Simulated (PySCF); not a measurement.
# How methods differ on the ionisation energy of Fm⁵⁸⁺

Fm⁵⁸⁺ [Kr] 4d6 (5D) → Fm⁵⁹⁺ [Kr] 4d5 (6S), as a difference of total energies. Computed with PySCF 2.14 in an even-tempered Gaussian basis (18 s from 8.9 bohr⁻², ratio 2.5; 14 p from 12 bohr⁻², ratio 2.5; 8 d from 12 bohr⁻², ratio 2.5; 4 f from 51 bohr⁻², ratio 2.7; 3 g from 76 bohr⁻², ratio 2.7), with scalar relativity by spin-free X2C-1e. The calculations carry no spin-orbit coupling.

```csv
method,ionisation energy (eV)
UHF,3755.6
B97-3,3759.8
r2SCANh,3758.3
```

Spin-orbit coupling is strong in these open shells (close to jj coupling). The scalar numbers leave it out and a first-order estimate fails, so it can dominate the gap to the real levels.

Breit and QED terms and the two-electron picture change are absent.

For comparison: 3730 ± 6 eV (theoretical estimate listed by NIST; NIST Atomic Spectra Database, ionization energies).
